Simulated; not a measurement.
Relaxation path of C2H11NSi2 (intended: SMILES C[SiH2][SiH2]CN) (positions of C1 and Si3 exchanged). Calculation: PBE/def2-TZVP, restricted.

Intended SMILES: C[SiH2][SiH2]CN. Start geometry, after the exchange:
```xyz
16

C      0.2825    -0.0361     1.0201
Si    -1.1062    -0.0312    -0.7292
Si    -2.8039     0.5018    -0.1675
C      1.9854    -0.5984     0.4847
N      2.5654     0.3691    -0.4387
H     -3.4957     0.5047    -1.0346
H     -3.1772    -0.2049     0.6018
H     -2.7466     1.5222     0.2640
H     -0.6088     0.9062    -1.7467
H     -1.1786    -1.3847    -1.2985
H      0.3653     1.3183     1.5862
H     -0.2357    -0.9606     2.0389
H      2.6250    -0.6794     1.3892
H      1.9114    -1.5977     0.0030
H      3.5540     0.0807    -0.6196
H      2.0638     0.2899    -1.3531
```
Charge 0, spin multiplicity 1.

Energy above the end point at the optimiser's evaluations (trial steps that it rejected included):

| evaluation | kcal/mol |
|---|---|
| 1 | 308.52 |
| 2 | 123.09 |
| 3 | 36.56 |
| 5 | 0.55 |
| 6 | 0.42 |
| 7 | 0.06 |
| 8 | 0.02 |
| 9 | 0.01 |
| 10 | 0.00 |
| 12 | 0.00 |
| 13 | 0.00 |
| 14 | 0.00 |

Distances along the way (Å):

```tsv
evaluation	C1–H6	C1–H7	C1–H8	Si3–C4
1	4.33	3.49	3.49	4.96
3	4.64	3.67	3.67	4.92
6	4.78	4.01	3.97	4.97
8	4.78	3.97	3.96	4.96
11	4.79	3.93	3.94	4.95
14	4.79	3.93	3.95	4.95
```

Outcome: the exchange itself already gives the connectivity of an isomer, with wrong bond lengths, and the run relaxes to that isomer, SMILES NCC[SiH2][SiH3]; minimum (C1). Another start of this set ends 6.77 kcal/mol lower at this level (the intended structure, SMILES C[SiH2][SiH2]CN; C1).
